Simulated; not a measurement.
Reactions of `F[SiH]1C[SiH2][SiH2]1`.

Program: an electronic-structure code. Geometries: PBE0-D4/def2-TZVP. ΔE: electronic, gas phase. CBS: MP2 limit from def2 TZ/QZ plus the TZ coupled-cluster correction, frozen cores. This one scheme is used for every species, atoms too. Functionals use def2-TZVPP. Open shells (•) are unrestricted, without spin–orbit coupling. Spin–orbit coupling would lower the free atoms: a little for C, F, Si. One conformer a species, not always the lowest.

```json
{"reaction": "`F[SiH]1C[SiH2][SiH2]1` + `C[CH2][Al]([NH2])[OH]` → `N[SiH]1C[SiH2][SiH2]1` + `C[CH2][Al]([OH])[F]`", "PBE0-D4 (kJ/mol)": "-25", "CCSD/CBS(def2) (kJ/mol)": "-21", "ωB97M-V (kJ/mol)": "-22", "CCSD(T)/CBS(def2) (kJ/mol)": "-22"}
{"reaction": "`F[SiH]1C[SiH2][SiH2]1` + BH₃ → `B[SiH]1C[SiH2][SiH2]1` + H–F", "PBE0-D4 (kJ/mol)": "81", "CCSD/CBS(def2) (kJ/mol)": "124", "ωB97M-V (kJ/mol)": "109", "CCSD(T)/CBS(def2) (kJ/mol)": "108"}
{"reaction": "`F[SiH]1C[SiH2][SiH2]1` → C• + F• + 7 H• + 3 Si•", "PBE0-D4 (kJ/mol)": "4061", "CCSD/CBS(def2) (kJ/mol)": "4039", "ωB97M-V (kJ/mol)": "4084", "CCSD(T)/CBS(def2) (kJ/mol)": "4088"}
{"reaction": "`F[SiH]1C[SiH2][SiH2]1` → `F[SiH2][SiH]1C[SiH2]1`", "PBE0-D4 (kJ/mol)": "94", "CCSD/CBS(def2) (kJ/mol)": "94", "ωB97M-V (kJ/mol)": "94", "CCSD(T)/CBS(def2) (kJ/mol)": "93"}
{"reaction": "`F[SiH]1C[SiH2][SiH2]1` + NH₃ → `N[SiH]1C[SiH2][SiH2]1` + H–F", "PBE0-D4 (kJ/mol)": "75", "CCSD/CBS(def2) (kJ/mol)": "81", "ωB97M-V (kJ/mol)": "82", "CCSD(T)/CBS(def2) (kJ/mol)": "79"}
{"reaction": "`F[SiH]1C[SiH2][SiH2]1` → `FC1[SiH2][SiH2][SiH2]1`", "PBE0-D4 (kJ/mol)": "248", "CCSD/CBS(def2) (kJ/mol)": "263", "ωB97M-V (kJ/mol)": "253", "CCSD(T)/CBS(def2) (kJ/mol)": "260"}
```

Largest T1 diagnostic: 0.014, for `B[SiH]1C[SiH2][SiH2]1`.

Wall times of runs on species here (2 to 14 atoms): B97M-V/def2-TZVPP single point (5 runs), 0.45 to 8.5 s each; PBE0-D4/def2-TZVP vibrational analysis (5 runs), 1.2 s to 2.5 min each; wB97M-V/def2-TZVPP single point (10 runs), 0.55 to 16 s each; CCSD(T)/def2-TZVPP single point (10 runs), 0.25 s to 12 min each. They ran on 2 to 4 threads of various AMD EPYC, Arm Neoverse and Intel Xeon processors (where recorded). Some hosts were shared, and the program was a development build.
